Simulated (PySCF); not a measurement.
This PySCF input asks for the NMR shieldings of `C=C[C@H](N)C[CH2][GeH3]`, C5H13GeN; the geometry comes from GFN2-xTB.

```python
import basis_set_exchange as bse
import numpy as np
from pyscf import gto, dft
from pyscf.prop import nmr

atoms = """
C    -3.058723   -0.722117    0.896174
C    -2.129857   -0.561910   -0.027416
C    -0.969301    0.391147    0.081749
N    -1.029507    1.448441   -0.925204
C     0.356526   -0.366249   -0.069543
C     1.555785    0.541026    0.173122
Ge    3.262590   -0.368155   -0.195444
H    -3.887591   -1.397852    0.766629
H    -3.024751   -0.184933    1.830261
H    -2.184569   -1.108671   -0.961738
H    -0.990869    0.882934    1.061809
H    -1.885177    1.982587   -0.819064
H    -1.037142    1.037201   -1.854133
H     0.368011   -1.201926    0.634846
H     0.408943   -0.781879   -1.080485
H     1.547233    0.893397    1.206339
H     1.466154    1.423238   -0.462426
H     3.423684   -1.608852    0.627319
H     4.442101    0.506628    0.089878
H     3.361310   -0.793376   -1.626616
"""
names = dict.fromkeys(["C", "N", "Ge", "H"], "pcSseg-1")
basis = {el: gto.basis.parse(bse.get_basis(n, elements=[el], fmt="nwchem")) for el, n in names.items()}
mol = gto.M(atom=atoms, basis=basis, charge=0, verbose=0)
mf = dft.RKS(mol, xc="PBE0")
mf.grids.level = 2
mf.grids.alignment = dft.numint.BLKSIZE   # the property module wants whole blocks of grid points
mf.conv_tol = 1e-9
mf.kernel()

calc = nmr.RKS(mf)   # GIAO
C = mf.mo_coeff
Co = C[:, mf.mo_occ > 0]
resp = mf.gen_response(singlet=True, hermi=2)
def vind(x):   # induced exchange potential for any number of trial vectors
    d = np.einsum("pi,xij,qj->xpq", C, 2 * x.reshape(-1, C.shape[1], Co.shape[1]), Co, optimize=True)
    return np.einsum("xpq,pi,qj->xij", resp(d - d.transpose(0, 2, 1)), C, Co, optimize=True).ravel()
mo1, _ = nmr.rhf.solve_mo1(calc, with_cphf=vind)
sigma = calc.kernel(mo1)
for i, s in enumerate(sigma):   # ppm
    w = np.linalg.eigvalsh((s + s.T) / 2)
    print("%2d %-2s iso %8.1f  s11 %8.1f  s22 %8.1f  s33 %8.1f" % (i, mol.atom_pure_symbol(i), w.mean(), *w))
```

Question: Give the expected output.

Answer: 
```
 0 C  iso     69.2  s11    -38.6  s22     85.8  s33    160.6
 1 C  iso     31.3  s11    -94.3  s22     48.6  s33    139.4
 2 C  iso    122.2  s11    111.7  s22    118.6  s33    136.4
 3 N  iso    209.4  s11    176.3  s22    218.1  s33    233.9
 4 C  iso    148.3  s11    133.2  s22    140.8  s33    170.9
 5 C  iso    177.8  s11    163.6  s22    177.2  s33    192.4
 6 Ge iso   1564.1  s11   1486.8  s22   1504.7  s33   1700.7
 7 H  iso     26.6  s11     23.7  s22     25.3  s33     30.7
 8 H  iso     26.4  s11     22.8  s22     25.5  s33     31.0
 9 H  iso     25.8  s11     22.2  s22     25.7  s33     29.6
10 H  iso     28.9  s11     26.3  s22     27.7  s33     32.7
11 H  iso     30.9  s11     24.1  s22     27.9  s33     40.6
12 H  iso     31.6  s11     25.9  s22     29.5  s33     39.4
13 H  iso     30.0  s11     24.2  s22     31.8  s33     34.1
14 H  iso     30.7  s11     25.2  s22     32.5  s33     34.4
15 H  iso     31.0  s11     24.8  s22     30.6  s33     37.6
16 H  iso     29.5  s11     22.8  s22     30.5  s33     35.3
17 H  iso     28.3  s11     21.7  s22     23.5  s33     39.7
18 H  iso     28.1  s11     21.3  s22     22.5  s33     40.6
19 H  iso     28.4  s11     21.7  s22     23.7  s33     39.8
```

These numbers come from an equivalent density-fitted implementation of the same equations, which agrees with the script to about 0.01 ppm for H and up to a few tenths of a ppm for heavy atoms, so last digits may differ.

Relativistic effects, spin–orbit coupling among them, are left out; they matter for Ge and for the light atoms bonded to it.

Size and cost of the density-fitted run: 208 basis functions, 72 s wall time on 1 thread of an Arm Neoverse N1, shared host; peak memory 0.86 GiB.
